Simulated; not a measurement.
Geometry (Å), basis def2-TZVP:
```xyz
2

Te     0.00000     0.00000    -0.03161
H      0.00000     0.00000     1.64346
```

Output of a run of the program:

```
Functional definition: SVWN5
integrals: 0.01 GiB planned
430 factors; their error is unknown
mean field: 0.12 GiB planned
mean field evaluation 1: about -7288.2863 eV, gradient 1.0e1 eV
mean field evaluation 2: about -7288.5132 eV, gradient 1.1e1 eV
mean field evaluation 4: about -7288.8991 eV, gradient 7.6e-1 eV
mean field evaluation 8: about -7288.7751 eV, gradient 1.6e-2 eV
mean field -7288.77507907 eV, -267.8575436467 hartree, gradient 1.7e-5 eV, S^2 2.002667; 0 other end points of the search recorded, 0 dependent functions left out
the calculation of the forces begins
reference -7288.77510717 eV, -267.8575446791 hartree; 13, 11 occupied and 43, 45 virtual orbitals, 430 factors
relax step   1: F+E_penalty+E_count = -7288.77507907 eV  Δ(F+E_penalty+E_count) = +0.000e0 eV  max|allowed force component| = 1.579e-1 eV/Å  Δτ_max = 0.0000 Å  (25 SCF iters, accepted)
these checks for a lower state are left out or cut short: starts, cluster_reference, orbital_swaps, neighbouring_geometries, increment
integrals: 0.01 GiB planned
430 factors; their error is unknown
mean field: 0.12 GiB planned
mean field evaluation 16: about -7288.9022 eV, gradient 8.8e-4 eV
mean field -7288.77568968 eV, -267.8575660863 hartree, gradient 7.1e-6 eV, S^2 2.002763; 0 other end points of the search recorded, 0 dependent functions left out
the calculation of the forces begins
reference -7288.77571776 eV, -267.8575671182 hartree; 13, 11 occupied and 43, 45 virtual orbitals, 430 factors
relax step   2: F+E_penalty+E_count = -7288.77568968 eV  Δ(F+E_penalty+E_count) = -6.106e-4 eV  max|allowed force component| = 7.400e-2 eV/Å  Δτ_max = 0.0075 Å  (29 SCF iters, accepted)
these checks for a lower state are left out or cut short: starts, cluster_reference, orbital_swaps, neighbouring_geometries, increment
integrals: 0.01 GiB planned
430 factors; their error is unknown
mean field: 0.12 GiB planned
mean field -7288.77587159 eV, -267.8575727714 hartree, gradient 7.1e-6 eV, S^2 2.002730; 0 other end points of the search recorded, 0 dependent functions left out
the calculation of the forces begins
reference -7288.77589968 eV, -267.8575738034 hartree; 13, 11 occupied and 43, 45 virtual orbitals, 430 factors
relax step   3: F+E_penalty+E_count = -7288.77587159 eV  Δ(F+E_penalty+E_count) = -1.819e-4 eV  max|allowed force component| = 9.976e-4 eV/Å  Δτ_max = 0.0025 Å  (31 SCF iters, accepted)
integrals: 0.01 GiB planned
430 factors; their error is unknown
mean field: 0.12 GiB planned
mean field evaluation 32: about -7288.9023 eV, gradient 1.1e-4 eV
mean field -7288.77587159 eV, -267.8575727714 hartree, gradient 7.1e-6 eV, S^2 2.002730; 1 other end points of the search recorded, 0 dependent functions left out
the calculation of the forces begins
reference -7288.77589968 eV, -267.8575738034 hartree; 13, 11 occupied and 43, 45 virtual orbitals, 430 factors
Total energy: -7288.77589968 eV, -267.8575738034 hartree
Atom 0 at     0.000000     0.000000    -0.036630 Å, force     0.000000    -0.000000    -0.000998 eV/Å
Atom 1 at    -0.000000    -0.000000     1.648489 Å, force    -0.000000     0.000000     0.000998 eV/Å
Dipole moment:    -0.000000    -0.000000     0.152265 e Å
```

**Question.** Write an input that produces this run.

**Answer.** One answer among several that fit: 
Input:
```yaml
crystal:
  periodic: [false, false, false]
  atoms:
    - {symbol: Te, position_ang: [-0.00000000, -0.00000000, -0.03160507]}
    - {symbol: H, position_ang: [0.00000000, 0.00000000, 1.64346381]}
basis:
  gaussian:
    orbitals: def2-TZVP
hamiltonian:
  xc: {name: SVWN5}
total_charge: 1
magnetization: {spin_polarized: true, initial_magnetization: 2}
relax: {f_tol: 0.003, max_steps: 100}
```
